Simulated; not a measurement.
Reaction (substitution at a C–Si bond): `OCC[SiH2]Cl` + `O[SiH3]` → `OCCO[SiH3]` + `[SiH3]Cl`

Gas-phase electronic energies from the program, PBE0-D4/def2-TZVP geometries. CCSD(T)/CBS adds triple-zeta CCSD(T) − MP2 to the extrapolated MP2 energy (def2 sets, frozen cores). This one scheme is used for every species. Functionals use def2-TZVPP. Each species was taken in one conformer, which may not be the lowest.

```csv
level,ΔE (kcal/mol),difference from CCSD(T)/CBS
PBE-D4,18.2,-0.5
r2SCAN-D4,18.2,-0.5
PBE0-D4,18.4,-0.3
ωB97X-V,16.8,-1.9
ωB97M-V,18.0,-0.7
MP2/def2-TZVPP,19.5,0.8
SCS-MP2/def2-TZVPP,17.6,-1.1
CCSD(T)/def2-TZVPP,17.6,-1.1
HF/CBS(def2),14.0,-4.7
MP2/CBS(def2),20.5,1.8
CCSD(T)/CBS,18.7,0
```

Largest T1 diagnostic among the species: 0.011.

In def2-TZVPP, CCSD(T) changes the Hartree–Fock value by +3.5 kcal/mol (the triples alone add +0.3 kcal/mol) and MP2 changes it by +5.4 kcal/mol.

CCSD(T)/CBS has its own doubt, a few kJ/mol and more with outer-core shells, so smaller differences from it don't rank the levels.

Wall-clock times of runs on species here (5 to 13 atoms): PBE-D4/def2-TZVPP single point (4 runs), 1.1 to 2.9 s each; CCSD(T)/def2-TZVPP single point (4 runs), 2.6 s to 4.6 min each. They ran on 2 to 4 threads of Arm Neoverse V1 (where recorded). Some hosts were shared with other jobs. The program was a development build.
